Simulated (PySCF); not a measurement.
C₆ coefficients of unlike pairs at BP86

Calculated with PySCF 2.14 from the dipole response of each species, C₆(A,B) = (3/π) ∫ α_A(iu) α_B(iu) du, in atomic units, from isotropic polarisabilities. For ions this is the dispersion term alone; charge-induced terms of lower order in 1/R come first.

```tsv
species	configuration	basis	relativity	α (bohr³)	C₆ (like pair)
Sr+	[Kr] 5s1 (2S)	dyall-av2z (22s16p11d)	none	96.32	834.3
Ga(2+)	[Ar] 3d10 4s1 (2S)	def2-TZVPPD (7s5p5d1f)	none	9.848	27.96
Rn	[Rn] (1S)	def2-TZVPPD with the def2 core potential (60 electrons) (7s6p4d2f)	core potential	35.78	441.2
Cl	[Ne] 3s2 3p5 (2P)	aug-cc-pVQZ-DK (7s6p4d3f2g)	spin-free X2C	15.74	100.8
```

Task: Estimate C₆ for Cl with Rn.

Result: The integral gives 210.3. The combination rule 2 C_A C_B / (C_A α_B/α_A + C_B α_A/α_B) gives 210.1 and the geometric mean 210.8.

No spin-orbit coupling is included.

The other pairs:

```json
{"pair": "Ga(2+), Sr+", "C₆": "135.7"}
{"pair": "Rn, Ga(2+)", "C₆": "110.7"}
{"pair": "Cl, Sr+", "C₆": "239.8"}
{"pair": "Rn, Sr+", "C₆": "519.7"}
{"pair": "Cl, Ga(2+)", "C₆": "52.51"}
```
